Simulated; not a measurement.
All-electron atom: Bh48+ in [Xe] 4f3 6s2 (not the ground configuration). Method: scalar-relativistic Kohn-Sham, BLYP, spin-polarised, spherical densities, point nucleus; open shells are filled with parallel spins first (spin-orbit coupling, left out, can overturn this in heavy ions); computed with a radial shooting solver on a logarithmic mesh with Libxc functionals.

Normalised radial functions P(r) = r R(r), r in bohr:

r,5p down,6s up,6s down
0.000803,0.0100,0.1936,0.1934
0.0009127,0.0122,0.2061,0.2059
0.001046,0.0150,0.2197,0.2195
0.001198,0.0185,0.2335,0.2333
0.001362,0.0225,0.2463,0.2461
0.00156,0.0276,0.2597,0.2595
0.001787,0.0340,0.2723,0.2721
0.002048,0.0417,0.2838,0.2835
0.002327,0.0505,0.2930,0.2928
0.002666,0.0618,0.3006,0.3004
0.003055,0.0755,0.3052,0.3049
0.003472,0.0909,0.3058,0.3056
0.003977,0.1105,0.3017,0.3015
0.004557,0.1339,0.2917,0.2914
0.005179,0.1598,0.2756,0.2754
0.005934,0.1919,0.2505,0.2503
0.006798,0.2292,0.2161,0.2159
0.007726,0.2691,0.1742,0.1741
0.008852,0.3167,0.1194,0.1193
0.01014,0.3690,0.0538,0.0537
0.01153,0.4214,-0.0168,-0.0168
0.01321,0.4786,-0.0992,-0.0992
0.01513,0.5340,-0.1857,-0.1855
0.0172,0.5806,-0.2659,-0.2657
0.0197,0.6183,-0.3429,-0.3426
0.02257,0.6361,-0.4025,-0.4021
0.02565,0.6270,-0.4332,-0.4329
0.02939,0.5806,-0.4289,-0.4285
0.03367,0.4881,-0.3773,-0.3770
0.03858,0.3440,-0.2734,-0.2732
0.04384,0.1613,-0.1294,-0.1292
0.05023,-0.0745,0.0617,0.0616
0.05755,-0.3330,0.2684,0.2682
0.06541,-0.5672,0.4454,0.4450
0.07494,-0.7634,0.5726,0.5721
0.08585,-0.8554,0.5940,0.5935
0.09758,-0.8053,0.4891,0.4887
0.1118,-0.5821,0.2423,0.2420
0.1281,-0.1952,-0.1059,-0.1058
0.1456,0.2641,-0.4507,-0.4503
0.1668,0.7479,-0.7234,-0.7229
0.1911,1.0884,-0.7843,-0.7842
0.2172,1.1578,-0.5851,-0.5861
0.2488,0.8926,-0.1253,-0.1275
0.285,0.3041,0.4508,0.4480
0.324,-0.4209,0.8945,0.8925
0.3712,-1.1670,1.0409,1.0414
0.4252,-1.6760,0.7332,0.7368
0.4833,-1.8207,0.0902,0.0958
0.5537,-1.6275,-0.7240,-0.7184
0.6344,-1.2090,-1.3519,-1.3484
0.7268,-0.7472,-1.5680,-1.5675
0.826,-0.3980,-1.3876,-1.3891
0.9464,-0.1662,-0.9635,-0.9658
1.084,-0.0550,-0.5297,-0.5316
1.232,-0.0154,-0.2425,-0.2437
1.412,-0.0030,-0.0825,-0.0830
1.617,-0.0004,-0.0208,-0.0209
1.838,0.0000,-0.0042,-0.0042
2.106,0.0000,-0.0005,-0.0005

5p down: eigenvalue -2083.9 eV, 3 radial nodes at r = 0.0482, 0.135, 0.301 bohr, <r> = 0.472 bohr, 90 % of the charge inside 0.658 bohr. 6s up: eigenvalue -1449.5 eV, 5 radial nodes at r = 0.0112, 0.0482, 0.123, 0.256, 0.491 bohr, <r> = 0.692 bohr, 90 % of the charge inside 0.950 bohr. 6s down: eigenvalue -1448.3 eV, 5 radial nodes at r = 0.0112, 0.0482, 0.123, 0.257, 0.491 bohr, <r> = 0.693 bohr, 90 % of the charge inside 0.950 bohr.

Cost: the calculation behind this took 0.4 s on one thread (processor not recorded).
